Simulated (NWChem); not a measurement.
System: CH4N2OSi; SMILES N[Si@H]1N=CO1

```xyz
9

N     -0.0874     1.8452    -0.5120
Si    -0.1725     0.4027     0.3648
N     -1.0331    -0.9798    -0.3376
C      0.1145    -1.5544    -0.2695
O      1.1330    -0.7843     0.1843
H      0.0879     2.7437    -0.0811
H     -0.0659     1.8777    -1.5240
H     -0.3584     0.7318     1.7963
H      0.3568    -2.5982    -0.5286
```
Atoms are numbered in this order, from 1.

Computed with NWChem. Pople sets run with spherical d functions. Coordinates come from a PBE0/def2-SVP optimisation. GIAO values for the isolated, static molecule; σ is the absolute isotropic shielding, δ = σ(reference) − σ with the isolated reference molecule computed at the same levels (13C: tetramethylsilane, 1H: tetramethylsilane, 15N: ammonia, 29Si: tetramethylsilane).

```tsv
level	δ N1 (ppm)	δ Si2 (ppm)	δ C4 (ppm)	δ H6 (ppm)	δ H7 (ppm)	δ H8 (ppm)	δ H9 (ppm)
BHandHLYP/pcSseg-1	39.8	-4.1	186.2	1.92	1.83	4.85	7.92
PBE/pcSseg-1	49.4	3.2	179.7	1.96	1.86	5.34	7.90
B3LYP/6-31G*	32.9	10.6	164.0	1.41	1.32	5.49	7.76
B3LYP/6-311G**	46.3	2.4	181.3	1.77	1.75	5.27	8.00
```
